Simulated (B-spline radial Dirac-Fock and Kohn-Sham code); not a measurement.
**Auger decay of the M3 hole in Es⁶⁺**

System: einsteinium as Es⁶⁺, [Rn] 5f7.

The run's input, task.json:

```json
{"items": [{
  "Z": 99,
  "q": 6,
  "cfg": [[1, 0, 2], [2, 0, 2], [2, 1, 6], [3, 0, 2], [3, 1, 6], [3, 2, 10], [4, 0, 2], [4, 1, 6], [4, 2, 10], [4, 3, 14], [5, 0, 2], [5, 1, 6], [5, 2, 10], [5, 3, 7], [6, 0, 2], [6, 1, 6]],
  "A": 252,
  "rrms": 5.8505,
  "do": ["binding", "quiet", "decay"],
  "holes": ["K", "L1", "L2", "L3", "M1", "M2", "M3", "M4", "M5", "N1", "N2", "N3", "N4", "N5", "N6", "N7"]
}]}
```

Launch: `python xray_run.py task.json out`

Calculated with a B-spline atomic structure program, using independent-particle rates on relativistic LDA orbitals of the hole state (multipoles up to L = 3, Coulomb Auger matrix elements, transition energies from Dirac-Fock). Kinetic energies are configuration averages from the vacuum level; the two-hole energies are estimated from single-hole states.

```
transition  kinetic energy (eV)  width (meV)  share (%)
   M3-M5N6                177.4         2890       25.1
   M3-M5N7                197.0         3520       30.5
   M3-M4O3                255.1          150        1.3
   M3-M5O1                327.8          345        3.0
   M3-M5O2                410.4          379        3.3
   M3-M5O3                503.6          352        3.0
   M3-M5O4                628.3          122        1.1
   M3-M5O5                643.1          185        1.6
   M3-M5O6                780.4          122        1.1
   M3-M5O7                782.9          140        1.2
   M3-N3N3               2445.3          142        1.2
   M3-N3N4               2752.0          217        1.9
   M3-N3N5               2818.8          278        2.4
   M3-N3N6               3219.7          218        1.9
   M3-N3N7               3237.8          247        2.1
   M3-N6N7               4010.6          264        2.3
```

Coster-Kronig rates are the weakest part of this model and often come out 1.5 to 2.5 times too large. The listed channels hold 83 % of the non-radiative rate. Summed by principal shells, of 11.6 eV in all: MMN 55.5 %, MNN 18.7 %, MMO 17.3 %, MNO 5.1 %, MMP 2.3 %, MNP 0.6 %.
